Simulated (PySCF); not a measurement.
Input for PySCF:
```python
from pyscf import gto, scf, cc

mol = gto.Mole()
mol.atom = '''
    C    -2.15067560    0.74350382    0.15158791
    C    -1.05986199    0.08425735   -0.57504673
    C    -0.61103755   -1.28156411    0.06243273
    O     0.71985863   -1.05379853    0.45559543
    C     1.12041832    0.18444962    0.10502653
    O     2.20097324    0.62109308    0.31602604
    O     0.13788609    0.85047907   -0.51530029
    H    -1.92380132    1.40052163    0.96689958
    H    -3.16763097    0.57378294   -0.13574301
    H    -1.31982611   -0.06193467   -1.63134197
    H    -1.20932328   -1.53438179    0.94204435
    H    -0.64222117   -2.10405719   -0.65643091
'''
mol.basis = 'sto-3g'
mol.spin = 1
mol.verbose = 4
mol.build()

mf = scf.UHF(mol)
mf.kernel()

mycc = cc.CCSD(mf)
mycc.kernel()
et = mycc.ccsd_t()
print('E(CCSD(T)) = %.10f' % (mycc.e_tot + et))
```

Problem. What does this run give for the SCF-reference HOMO energy, total energy, number of basis functions, SCF-reference <S^2>, SCF-reference dipole moment, coupled-cluster correlation energy (without the perturbative part)?

Solution. 
```
Quantity                                                                  Result
------------------------------------------------------------------  ------------
SCF-reference HOMO energy                                               -9.04 eV
total energy                                                        -374.4236 Eh
number of basis functions                                                     40
SCF-reference <S^2>                                                        0.765
SCF-reference dipole moment                                               4.14 D
coupled-cluster correlation energy (without the perturbative part)    -0.3854 Eh
```

These values belong to the state on which the SCF converged, which isn't shown to be the lowest.
